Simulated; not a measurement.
The numbers below are computed, except where a source is named.
Fm70+, 30 electrons, occupied as [Ar] 3d10 4s2 (the NIST ground configuration). Level of theory: Dirac Kohn-Sham, PBE, spin-unpolarised, spherical densities, finite nucleus; Fermi nuclear charge, rms radius 5.89 fm (estimated from 0.836 A^(1/3) + 0.57 fm) (a radial shooting solver on a logarithmic mesh with Libxc functionals).

Normalised radial functions P(r) = r R(r) (large component), r in bohr:

r,3s1/2,4s1/2
0.001013,0.7391,0.4389
0.001277,0.8372,0.4970
0.001611,0.9386,0.5568
0.002031,1.0382,0.6155
0.002562,1.1284,0.6682
0.003256,1.1996,0.7092
0.004107,1.2309,0.7260
0.005179,1.2046,0.7078
0.006531,1.0962,0.6400
0.008237,0.8801,0.5072
0.01047,0.5209,0.2886
0.01321,0.0379,-0.0031
0.01665,-0.5510,-0.3546
0.021,-1.1674,-0.7147
0.0267,-1.6831,-0.9981
0.03367,-1.8627,-1.0571
0.04246,-1.5319,-0.7837
0.05355,-0.6037,-0.1443
0.06753,0.7765,0.7102
0.08585,2.2246,1.4132
0.1083,3.0652,1.4152
0.1365,2.9976,0.4959
0.1722,2.1710,-0.9988
0.2172,1.1420,-2.1854
0.2761,0.3971,-2.3090
0.3482,0.0903,-1.5094
0.4391,0.0117,-0.6165
0.5537,0.0008,-0.1468
0.6983,0.0000,-0.0182

3s1/2: eigenvalue -11541.0 eV, 2 radial nodes at r = 0.0134, 0.0596 bohr, <r> = 0.127 bohr, 90 % of the charge inside 0.188 bohr. 4s1/2: eigenvalue -5746.9 eV, 3 radial nodes at r = 0.0132, 0.0558, 0.148 bohr, <r> = 0.251 bohr, 90 % of the charge inside 0.356 bohr.

Run time: the calculation behind this took 0.08 s of wall time on one thread (processor not recorded).
